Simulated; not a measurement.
CHNOSi, SMILES `[C-]#[N+][Si]O` (excited triplet) (charge 0, multiplicity 3). This triplet is an excited state, 2.52 eV above the relaxed singlet at the level frozen-core CCSD(T)/cc-pVTZ // PBE0-D3(BJ)/def2-TZVP.

Cartesian coordinates (Å):
```xyz
5

C      2.4177    -0.2172     0.2175
N      1.3146     0.0612    -0.0966
Si    -0.2354     0.5234    -0.6504
O     -1.5130     0.2290     0.3375
H     -1.9839    -0.5964     0.1920
```
Charge 0, spin multiplicity 3.

Task: Give the natural occupations of the active orbitals, the CASSCF energy and the corrected energy for frozen-core fic-MRCISD+Q@CASSCF(6e,6o)/cc-pVTZ // PBE0-D3(BJ)/def2-TZVP run with an electronic-structure code.

Result: 
| Property | Value |
|---|---|
| natural occupations | 1.95, 1.95, 1.00, 1.00, 0.05, 0.05 |
| CASSCF energy | -456.7904 Ha |
| corrected energy | -457.3789 Ha |
| weight of the reference | 0.883 |
